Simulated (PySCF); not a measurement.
Ligand series L-Au-X. All species are isolated molecules in the gas phase. One relaxed conformer stands for each flexible species; it need not be the lowest. Multiplicities are imposed; where one is given, others were not computed.

Calculation: PySCF with TPSSh-D3(BJ)/def2-TZVP // PBE-D3(BJ)/def2-SVP. 

```tsv
species	LUMO (eV)	HOMO (eV)	coordination number
L = CO, X = H ([Au(CO)(H)])	-2.67	-7.24	2
L = CO, X = OH ([Au(CO)(OH)])	-2.54	-6.92	(withheld)
L = CO, X = CN ([Au(CO)(CN)])	-3.46	-8.20	2
L = H2O, X = F ([Au(H2O)(F)])	-1.99	-6.71	(withheld)
L = CNH, X = CH3	-1.49	(withheld)	2
L = CNH, X = OH ([Au(CNH)(OH)])	(withheld)	-6.13	2
```

Task: Fill in the missing entries.

Result: 
- L = CO, X = OH ([Au(CO)(OH)]), coordination number: 2
- L = H2O, X = F ([Au(H2O)(F)]), coordination number: 2
- L = CNH, X = CH3, HOMO (eV): -6.16
- L = CNH, X = OH ([Au(CNH)(OH)]), LUMO (eV): -1.61
